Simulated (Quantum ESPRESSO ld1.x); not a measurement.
Species: Np57+. Configuration: [Kr] (the NIST ground configuration).

All-electron calculation, Dirac Kohn-Sham, LDA (Slater exchange, Perdew-Zunger correlation), spin-unpolarised, spherical densities, point nucleus. Program: ld1.x of Quantum ESPRESSO 7.5.

Energy parts (hartree):
part                     energy
total                 -26295.96
kinetic                33040.91
electron-nucleus      -63701.22
Hartree                 4706.39
exchange-correlation    -342.04

Orbitals (lengths in bohr, moments of r in powers of bohr):
orbital  occ.  eigenvalue (hartree)      <r^2>  small-component weight
1s1/2       2              -4486.95  0.0002537                1.31e-01
2s1/2       2              -937.913   0.003723                3.10e-02
2p1/2       2              -909.168   0.002560                3.10e-02
2p3/2       4              -760.517   0.003717                2.62e-02
3s1/2       2              -321.343    0.02348                1.09e-02
3p1/2       2              -308.727    0.02102                1.09e-02
3p3/2       4              -273.176    0.02664                9.49e-03
3d3/2       4              -253.986    0.01980                9.33e-03
3d5/2       6              -246.720    0.02127                8.99e-03
4s1/2       2              -153.099    0.09227                4.90e-03
4p1/2       2              -147.507    0.08966                4.82e-03
4p3/2       4              -135.474     0.1063                4.37e-03
4d3/2       0              -127.128    0.09779                4.20e-03
4d5/2       0              -124.649     0.1022                4.09e-03
5s1/2       0              -89.1488     0.2620                2.73e-03

The highest occupied level is 4p3/2 at -3686.4 eV. The density falls to 0.001 e/bohr^3 at r = 0.79 bohr.

Cost: the run behind this took 1.1 s of wall time on one thread (processor not recorded).
